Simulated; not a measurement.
CH4AlN, SMILES `N[C][AlH2]` (charge 0, multiplicity 3).

Cartesian coordinates (Å):
SMILES: [AlH2][C]N
```xyz
7

N     -1.6036     0.1525    -0.1914
C     -0.2939     0.0396    -0.0351
Al     1.5530    -0.1008     0.2006
H     -2.0104     0.3880    -1.0847
H     -2.2494    -0.1611     0.5184
H      2.5031     0.2870    -1.0085
H      2.1011    -0.6051     1.6007
```
Charge 0, spin multiplicity 3.

Task: Give the CASSCF energy (for a triplet in this active space, the ROHF energy) and the corrected energy for frozen-core SC-NEVPT2@CASSCF(2e,2o)/cc-pVTZ // PBE0-D3(BJ)/def2-TZVP.

Result: 
| Quantity | Result |
|---|---|
| CASSCF energy | -336.5094 Ha |
| corrected energy | -336.9257 Ha |
